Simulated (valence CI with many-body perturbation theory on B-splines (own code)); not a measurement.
The numbers below are computed, except where a source is named.
# Hyperfine factors and g values of Ds XXIX

Method: valence CI with perturbative core correlation (CI+MBPT): four valence electrons over a frozen Dirac-Fock core [Xe] 4f14 5d10, radial functions for each j: 8 s, 8 p, 9 d, 9 f, 6 g, 3 h, 2 i, with the one-electron correlation potential Σ1, the two-electron term Σ2, the three-electron term Σ3, Breit, model QED; selected CI, second order for the rest, scaled by the run's own slope (own B-spline code, finite nucleus).

The last digits are not significant, and no measured levels were compared; by estimate large intervals hold to a few tenths of a per cent, small ones and those within an open d or f shell to about a per cent. Core correlation moves these levels by up to 20000 cm⁻¹, and in measured spectra 5 to 20 % of such shifts remained as error; rates that hang on mixing are uncertain with them. The start configuration was taken from a lighter ion of the sequence.

A/g_I is the dipole constant over the nuclear g factor μ/I (μ in nuclear magnetons, uniformly magnetised nucleus), B/Q the quadrupole constant per barn. Both hold the static response of the core; the bare values leave it out. Large factors of s and p1/2 electrons are usually good to 5 to 10 %; those of open d and f shells near neutrality can be off by tens of per cent, and small factors of p3/2, d and f electrons come from cancelling terms and can be off by a factor of two or in sign, in half-filled shells by more. B is blank for J = 1/2, where it vanishes, and for nearly pure S terms. Energies count from the lowest level. Levels with J = 0 are left out.

Levels are named by their leading jj configuration (3d3/2^4 stands for four electrons in 3d with j = 3/2), which in mixed levels can hold well under half, so a name can repeat and another be missing. Letters in brackets count levels of one name in rising energy.

| Level | E (cm⁻¹) | g | A/g_I (MHz) | A/g_I bare | B/Q (MHz/b) | B/Q bare |
| --- | --- | --- | --- | --- | --- | --- |
| (5f5/2^4) J=4 | 0.0 | 0.754 | 6470 | 5260 | -4680 | -3510 |
| (5f5/2^3 6s) J=4 | 14775 | 0.672 | -161000 | -153000 | 1000 | 832 |
| (5f5/2^4) J=2 | 19621 | 0.857 | 5360 | 5340 | 4260 | 3290 |
| (5f5/2^3 6s) J=5 | 26684 | 0.946 | 153000 | 146000 | 726 | 603 |
| (5f5/2^3 6s) J=1 | 42985 | 0.386 | -407000 | -388000 | -166 | -140 |
| (5f5/2^3 5f7/2) J=5 [a] | 45914 | 0.938 | 4060 | 4110 | -3340 | -2560 |
| (5f5/2^3 6s) J=2 [a] | 47974 | 1.158 | 378000 | 361000 | 886 | 640 |
| (5f5/2^3 5f7/2) J=4 [a] | 58358 | 0.958 | 3820 | 4370 | -4760 | -3470 |
| (5f5/2^3 6s) J=2 [b] | 58392 | 0.551 | -250000 | -238000 | -954 | -728 |
| (5f5/2^3 5f7/2) J=1 [a] | 61486 | 0.236 | 13600 | 9850 | 1020 | 726 |
| (5f5/2^3 5f7/2) J=6 [a] | 63686 | 0.981 | 3520 | 4040 | -369 | -424 |
| (5f5/2^3 6s) J=3 | 65555 | 1.047 | 253000 | 241000 | 883 | 689 |
| (5f5/2^3 5f7/2) J=3 [a] | 67913 | 0.994 | 3420 | 4200 | -3650 | -2680 |
| (5f5/2^3 5f7/2) J=7 | 68530 | 0.996 | 3300 | 4020 | 3310 | 2170 |
| (5f5/2^3 5f7/2) J=2 [a] | 68849 | 0.765 | 6460 | 5610 | -2370 | -1640 |
| (5f5/2^3 5f7/2) J=3 [b] | 70829 | 1.036 | 2880 | 3610 | 4440 | 3330 |
| (5f5/2^3 5f7/2) J=8 | 71670 | 1.007 | 3180 | 4010 | 7170 | 4830 |
| (5f5/2^2 5f7/2 6s) J=6 [a] | 72558 | 1.070 | 114000 | 109000 | 2590 | 1760 |
| (5f5/2^2 5f7/2 6s) J=5 [a] | 75274 | 0.945 | -68700 | -64600 | 1460 | 943 |
| (5f5/2^3 5f7/2) J=2 [b] | 76113 | 1.353 | -1340 | 1800 | -1710 | -1550 |
| (5f5/2^2 6s^2) J=4 | 78199 | 0.849 | 4040 | 4520 | 6230 | 4900 |
| (5f5/2^3 5f7/2) J=5 [b] | 83953 | 1.070 | 2310 | 3470 | 731 | 84.3 |
| (5f5/2^2 5f7/2 6s) J=4 [a] | 86786 | 0.965 | -85000 | -79800 | -2810 | -2230 |
| (5f5/2^2 5f7/2 6s) J=2 [a] | 90070 | 1.347 | 176000 | 169000 | -3330 | -2700 |
| (5f5/2^2 5f7/2 6s) J=3 [a] | 90977 | 1.100 | 81600 | 78600 | -4920 | -3810 |
| (5f5/2^2 5f7/2 6s) J=5 [b] | 92401 | 1.061 | 119000 | 114000 | -1700 | -1310 |
| (5f5/2^2 6s^2) J=2 | 92770 | 0.781 | 4300 | 4280 | -3580 | -2770 |
| (5f5/2^3 5f7/2) J=4 [b] | 94222 | 1.141 | 1400 | 3010 | 7740 | 5460 |
| (5f5/2^2 5f7/2 6s) J=7 [a] | 94841 | 1.100 | 99700 | 95900 | 6990 | 4940 |
| (5f5/2^2 5f7/2 6s) J=1 [a] | 101180 | 0.995 | -287000 | -271000 | -2600 | -1930 |
| (5f5/2^2 5f7/2 6s) J=6 [b] | 101680 | 0.931 | -89800 | -84600 | 7410 | 5420 |
| (5f5/2^3 5f7/2) J=1 [b] | 101940 | 1.496 | -3230 | -342 | 2000 | 1410 |
| (5f5/2^2 5f7/2 6s) J=4 [b] | 102680 | 1.130 | 143000 | 137000 | -2650 | -2140 |
| (5f5/2^2 5f7/2 6s) J=2 [b] | 103130 | 1.115 | 37300 | 36500 | -634 | -468 |
| (5f5/2^2 5f7/2^2) J=6 | 104600 | 0.997 | 3300 | 3610 | -1140 | -839 |
| (5f5/2^2 5f7/2 6s) J=3 [b] | 105260 | 1.015 | 25200 | 24700 | 698 | 536 |
| (5f5/2^2 5f7/2 6s) J=4 [c] | 106520 | 1.128 | 157000 | 150000 | 1450 | 1020 |
| (5f5/2^3 5f7/2) J=4 [c] | 107510 | 1.114 | 1740 | 3140 | 294 | -33.9 |
| (5f5/2^2 5f7/2 6s) J=8 | 108950 | 1.117 | 106000 | 102000 | 11500 | 8160 |

The calculation behind this needed 8.1 min (wall time) on one thread of Intel Xeon at 2.3 GHz. The host was shared with other jobs, which can slow a run.
